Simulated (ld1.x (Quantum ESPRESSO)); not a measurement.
## Pseudopotential generation for Ge: ultrasoft, PBE, scalar-relativistic.

Input for ld1.x (Quantum ESPRESSO) 7.5:

```
&input
   title='Ge', zed=32., rel=1, dft='PBE', iswitch=3,
   config='[Ar] 3d10 4s2 4p2 4d-2',
   nld=3, rlderiv=2.85, eminld=-3.0, emaxld=5.0, deld=0.02
 /
 &inputp
   pseudotype=3, tm=.true., lloc=-1, rcloc=1.85,
   nlcc=.false.,
   which_augfun='PSQ', rmatch_augfun_nc=.true.,
   file_pseudopw='Ge.UPF', file_wfcaegen='ae.wfc', file_wfcncgen='nc.wfc', file_beta='beta', file_chi='chi', file_wfcusgen='us.wfc'
 /
5
4S  1  0   2.00   0.00  1.65  1.80  0.0
4S  1  0   0.00   0.95  1.65  1.80  0.0
4P  2  1   2.00   0.00  2.15  2.60  0.0
4P  2  1   0.00   3.95  2.15  2.60  0.0
4D  3  2  -2.00   0.10  1.70  1.80  0.0
 &test
   configts(1)='4s2 4p2'
 /
```

Command:

```bash
ld1.x < Ge.in > Ge.out
```

Resulting log (shortened: banner, matrices, multipoles, cross overlaps and the repeated all-electron block are left out):

```
Program LD1 v.7.5

     !!!!!!!!!!!!!!!!!!! WARNING !!!!!!!!!!!!!!!!!!!!!!!
     Message from routine ld1_readin:
     US requires at least two energies per channel 4D
     !!!!!!!!!!!!!!!!!!!!!!!!!!!!!!!!!!!!!!!!!!!!!!!!!!!
     --------------------------- All-electron run ----------------------------

     Ge
     scalar relativistic calculation

     atomic number is 32.00
     dft =PBE   lsd =0 sic =0 latt =0  beta=0.20 tr2=1.0E-14
     Exchange-correlation= PBE
                           (   1   4   3   4   0   0   0)
     mesh =1207 r(mesh) = 100.41023 a.u. xmin = -7.00 dx = 0.01250
     1 Ry =  13.60569312 eV, c = 137.03599908

     n l     nl                  e(Ry)          e(Ha)          e(eV)
     1 0     1S 1( 2.00)      -805.6314      -402.8157    -10961.1741
     2 0     2S 1( 2.00)      -100.8250       -50.4125     -1371.7939
     2 1     2P 1( 6.00)       -88.1036       -44.0518     -1198.7111
     3 0     3S 1( 2.00)       -12.3839        -6.1919      -168.4909
     3 1     3P 1( 6.00)        -8.4979        -4.2490      -115.6205
     3 2     3D 1(10.00)        -2.1543        -1.0772       -29.3109
     4 0     4S 1( 2.00)        -0.8622        -0.4311       -11.7311
     4 1     4P 1( 2.00)        -0.2863        -0.1431        -3.8953

     final scf error:  3.0E-15 reached in  36 iterations

     Etot =   -4197.669992 Ry,   -2098.834996 Ha,  -57112.209742 eV

     Ekin =    4273.695468 Ry,    2136.847734 Ha,   58146.589038 eV
     Encl =  -10116.689522 Ry,   -5058.344761 Ha, -137644.573051 eV
     Eh   =    1804.321722 Ry,     902.160861 Ha,   24549.047641 eV
     Exc  =    -158.997660 Ry,     -79.498830 Ha,   -2163.273369 eV

     normalization and overlap integrals

     s(1S/1S) =  1.000000  <r> =   0.0470  <r2> =    0.0030  r(max) =   0.0309
     s(2S/2S) =  1.000000  <r> =   0.2100  <r2> =    0.0520  r(max) =   0.1754
     s(2P/2P) =  1.000000  <r> =   0.1837  <r2> =    0.0414  r(max) =   0.1418
     s(3S/3S) =  1.000000  <r> =   0.6242  <r2> =    0.4495  r(max) =   0.5402
     s(3P/3P) =  1.000000  <r> =   0.6470  <r2> =    0.4929  r(max) =   0.5402
     s(3D/3D) =  1.000000  <r> =   0.7365  <r2> =    0.6969  r(max) =   0.5012
     s(4S/4S) =  1.000000  <r> =   2.1162  <r2> =    5.1841  r(max) =   1.7494
     s(4P/4P) =  1.000000  <r> =   2.8993  <r2> =   10.0650  r(max) =   2.2184

     ------------------------ End of All-electron run ------------------------

     --------------------- Generating US pseudopotential ---------------------

      Generating local potential from pseudized AE potential:
      Matching radius rcloc =   1.8500

      Local pseudo, rcloc= 1.839 Estimated cut-off energy=     7.19 Ry
      Wfc-us  4S rcutus= 1.794  Estimated cut-off energy=    13.94 Ry
      Wfc-us  4S rcutus= 1.794  Estimated cut-off energy=    17.36 Ry
      Wfc-us  4P rcutus= 2.610  Estimated cut-off energy=    11.26 Ry
      Wfc-us  4P rcutus= 2.610  Estimated cut-off energy=    10.49 Ry
      Wfc-us  4D rcutus= 1.794  Estimated cut-off energy=    31.11 Ry

     Q pseudized with Bessel functions
     Expected ecutrho=     150.3027 due to l1=  2   l2=  2

     ------------------- End of pseudopotential generation -------------------

     Computing logarithmic derivative in   2.86633
     Computing logarithmic derivative in   2.86633
     Computing the partial wave expansion
     R is outside the sphere for l=    0 j= 0.00
     R is outside the sphere for l=    0 j= 0.00
     R is outside the sphere for l=    1 j= 0.00
     R is outside the sphere for l=    1 j= 0.00
     R is outside the sphere for l=    2 j= 0.00

     ---------------------- Testing the pseudopotential ----------------------

     Ge
     scalar relativistic calculation

     atomic number is 32.00   valence charge is  4.00
     dft =PBE   lsd =0 sic =0 latt =0  beta=0.20 tr2=1.0E-14
     mesh =1207 r(mesh) = 100.41023 xmin = -7.00 dx = 0.01250

     n l     nl             e AE (Ry)        e PS (Ry)    De AE-PS (Ry)
     1 0     4S   1( 2.00)       -0.86222       -0.86223        0.00000
     2 1     4P   1( 2.00)       -0.28630       -0.28630        0.00000

     eps = 1.7E-16  iter =  4

     Etot =   -4197.669992 Ry,   -2098.834996 Ha,  -57112.209742 eV
     Etotps =    -7.549024 Ry,      -3.774512 Ha,    -102.709708 eV

     Ekin =       2.721419 Ry,       1.360709 Ha,      37.026791 eV
     Encl =     -15.488077 Ry,      -7.744038 Ha,    -210.726020 eV
     Ehrt =       5.820701 Ry,       2.910350 Ha,      79.194666 eV
     Ecxc =      -1.959155 Ry,      -0.979578 Ha,     -26.655663 eV
     Epseu=       1.356088 Ry,       0.678044 Ha,      18.450519 eV

     ---------------------- End of pseudopotential test ----------------------
```

Generation and configuration tests took about 1.3 s on one core of a shared server CPU.

Transferability test of the new file with ld1.x, input:

```
&input
   title='Ge', zed=32., rel=1, dft='PBE', iswitch=2,
   config='[Ar] 3d10 4s2 4p2 4d-2'
 /
 &test
   file_pseudo='Ge.UPF', nconf=8,
   configts(1)='4s2 4p2',
   configts(2)='4s2 4p1',
   configts(3)='4s2 4p0',
   configts(4)='4s1 4p0',
   configts(5)='4s0 4p4',
   configts(6)='4s2 4p1.5',
   configts(7)='4s1 4p2',
   configts(8)='4s2 4p2.3'
 /
```

```bash
ld1.x < Ge.test.in > Ge.test.out
```

Pseudopotential blocks of its output, shortened (energy terms left out):

```
     ---------------------- Testing the pseudopotential ----------------------

     n l     nl             e AE (Ry)        e PS (Ry)    De AE-PS (Ry)
     1 0     4S   1( 2.00)       -0.86222       -0.86223        0.00000
     2 1     4P   1( 2.00)       -0.28630       -0.28630        0.00000

     eps = 1.7E-16  iter =  4

     Etot =   -4197.669992 Ry,   -2098.834996 Ha,  -57112.209742 eV
     Etotps =    -7.549024 Ry,      -3.774512 Ha,    -102.709708 eV

     ---------------------- End of pseudopotential test ----------------------

          ---------------------- Testing the pseudopotential ----------------------

     n l     nl             e AE (Ry)        e PS (Ry)    De AE-PS (Ry)
     1 0     4S   1( 2.00)       -1.45956       -1.46095        0.00139
     2 1     4P   1( 1.00)       -0.82628       -0.82669        0.00041

     eps = 8.2E-15  iter = 25

     Etot =   -4197.122869 Ry,   -2098.561434 Ha,  -57104.765750 eV
     Etotps =    -7.001674 Ry,      -3.500837 Ha,     -95.262625 eV
     dEtot_ae =       0.547123 Ry
     dEtot_ps =       0.547351 Ry,   Delta E=      -0.000227 Ry

     ---------------------- End of pseudopotential test ----------------------

          ---------------------- Testing the pseudopotential ----------------------

     n l     nl             e AE (Ry)        e PS (Ry)    De AE-PS (Ry)
     1 0     4S   1( 2.00)       -2.14976       -2.15176        0.00199
     2 1     4P   1( 0.00)       -1.45571       -1.45463       -0.00108

     eps = 1.3E-15  iter = 19

     Etot =   -4195.988126 Ry,   -2097.994063 Ha,  -57089.326796 eV
     Etotps =    -5.866592 Ry,      -2.933296 Ha,     -79.819046 eV
     dEtot_ae =       1.681865 Ry
     dEtot_ps =       1.682433 Ry,   Delta E=      -0.000567 Ry

     ---------------------- End of pseudopotential test ----------------------

          ---------------------- Testing the pseudopotential ----------------------

     n l     nl             e AE (Ry)        e PS (Ry)    De AE-PS (Ry)
     1 0     4S   1( 1.00)       -2.97339       -2.95333       -0.02006  !
     2 1     4P   1( 0.00)       -2.20993       -2.19092       -0.01901  !

     eps = 8.2E-15  iter = 31

     Etot =   -4193.431031 Ry,   -2096.715516 Ha,  -57054.535744 eV
     Etotps =    -3.314336 Ry,      -1.657168 Ha,     -45.093834 eV
     dEtot_ae =       4.238961 Ry
     dEtot_ps =       4.234689 Ry,   Delta E=       0.004272 Ry

     ---------------------- End of pseudopotential test ----------------------
```

The test run then stopped with an error in chargeps: “negative rho”.
